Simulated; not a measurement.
A geometry optimisation was started from the structure below. C2H9NSi (intended: SMILES CNC[SiH3]), positions of C1 and Si4 exchanged.

```xyz
13

C     -1.5637    -0.5292    -0.4909
N      1.1946    -0.2220    -0.0831
C      0.0135    -0.8976     0.4736
Si     1.2457     1.1917     0.2978
H      2.1793     1.6428    -0.0989
H      1.2593     1.2966     1.4039
H      0.3833     1.7511    -0.1228
H      1.1828    -0.2912    -1.1277
H      0.1813    -1.9936     0.4273
H     -0.1331    -0.6315     1.5430
H     -2.6596    -1.3495     0.0453
H     -1.3605    -0.8576    -1.9096
H     -1.9229     0.8900    -0.3579
```
Charge 0, spin multiplicity 1.

**Question.** Describe the outcome of relaxing it with PBE/def2-TZVP, restricted.

**Answer.** After 16 energy evaluations the energy has fallen by 316.5 kcal/mol and it ends as the isomer CCN[SiH3] (SMILES). The exchange had already put the atoms in this order; relaxation adjusts bond lengths and angles, and no atom migrates. Against the start: Newly counted as bonds: C1–C3 (1.89 → 1.53 Å), C1–H11 (1.47 → 1.10 Å), C1–H12 (1.47 → 1.10 Å), C1–H13 (1.47 → 1.10 Å). The end point (C1): minimum.

Final geometry:
```xyz
13

C     -1.5487    -0.7213    -0.4748
N      0.8999    -0.1989    -0.1912
C     -0.2544    -0.9402     0.3122
Si     1.3323     1.3936     0.3303
H      2.6356     1.7285    -0.3213
H      1.4668     1.3827     1.8216
H      0.3585     2.4934    -0.0019
H      1.1732    -0.4721    -1.1324
H     -0.0138    -2.0180     0.3324
H     -0.4070    -0.6466     1.3642
H     -2.3762    -1.3064    -0.0444
H     -1.4271    -1.0341    -1.5233
H     -1.8390     0.3396    -0.4714
```

The intended structure (SMILES CNC[SiH3]) lies 21.0 kcal/mol higher at this level. Bonds are judged by distance (1.2 times the sum of covalent radii, 1.32 for bridging hydrogen, 1.5 where pieces are held stiffly; atoms across a flat four-ring of two O, N, S or halogen bridges, and doubly bridged s-block atoms, are not joined).
